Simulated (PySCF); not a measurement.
Computed with PBE-D3(BJ)/def2-TZVP // PBE0-D4/def2-SVP run with PySCF. Isolated molecules, 0 K electronic values unless said otherwise. One relaxed conformer stands for a flexible species; it need not be the lowest. Excitations are Tamm–Dancoff values on a coarser integration grid. The basis has no diffuse functions, so Rydberg states are missing or too high.

Reference species: [In(F)3(NH3)] (neutral, multiplicity 1).

```
Item                      Result
----------------------  --------
HOMO                    -8.06 eV
T1 excitation (TDA)      5.08 eV
HOMO–LUMO gap            5.28 eV
S1 oscillator strength     0.000
```

Changed species: [In(F)3(pyridine)] (adduct with pyridine; the reference has adduct with NH3).

Problem. Give the shifts of the HOMO, T1 excitation (TDA), HOMO–LUMO gap and S1 oscillator strength.

Solution. the HOMO increases by 0.28 eV, to -7.78 eV; the T1 excitation (TDA) falls by 0.82 eV, to 4.26 eV; the HOMO–LUMO gap falls by 0.83 eV, to 4.45 eV; the S1 oscillator strength is nearly the same.
